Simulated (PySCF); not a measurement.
Ga(F)(OH)2(SH2) (FGaH₄O₂S), SMILES S.[OH][Ga]([OH])[F] (of its parts, which are bonded in the computed structure), neutral, multiplicity 1. Atoms are numbered in the order given.

```xyz
9

Ga     0.4563     0.0012    -0.2766
F      0.7972     1.5722     0.4736
O      1.5583    -1.3645     0.0772
H      2.1708    -1.1718     0.7990
O     -0.4875     0.0314    -1.8057
H     -0.1605    -0.6000    -2.4593
S     -1.7457    -0.1822     1.1526
H     -1.5937     1.1430     1.3892
H     -2.3741     0.0208    -0.0313
```
Charge 0, spin multiplicity 1.

The structure is a stationary point at B3LYP-D3(BJ)/def2-SVP. The structure was generated by enumeration; whether it is a known compound was not checked. The values are those of a single conformer.

Computed with TDA-PBE/def2-SVPD (PySCF).

Vertical excitations. Isolated molecule, no solvent.

| state | energy (eV) | λ (nm) | f | main pairs |
|---|---|---|---|---|
| S1 | 5.47 | 227 | 0.003 | HOMO→LUMO 98 % |
| S2 | 5.65 | 219 | 0.101 | HOMO−1→LUMO 90 % |
| S3 | 5.69 | 218 | 0.006 | HOMO→LUMO+1 95 % |
| S4 | 5.81 | 213 | 0.000 | HOMO−1→LUMO+1 99 % |
| S5 | 6.13 | 202 | 0.002 | HOMO→LUMO+2 98 % |
| S6 | 6.30 | 197 | 0.082 | HOMO−2→LUMO 86 % |
| S7 | 6.32 | 196 | 0.011 | HOMO−1→LUMO+2 88 % |
| S8 | 6.37 | 195 | 0.001 | HOMO−2→LUMO+1 96 % |
| S9 | 6.44 | 193 | 0.037 | HOMO−3→LUMO 86 % |
| S10 | 6.67 | 186 | 0.006 | HOMO−3→LUMO+1 96 % |
| T1 | 5.22 | 238 | 0 | HOMO→LUMO 99 % |
| T2 | 5.30 | 234 | 0 | HOMO−1→LUMO 98 % |
| T3 | 5.65 | 220 | 0 | HOMO→LUMO+1 61 %, HOMO−1→LUMO+1 37 % |
| T4 | 5.70 | 218 | 0 | HOMO−1→LUMO+1 61 %, HOMO→LUMO+1 39 % |
Triplets are in the Tamm–Dancoff approximation.
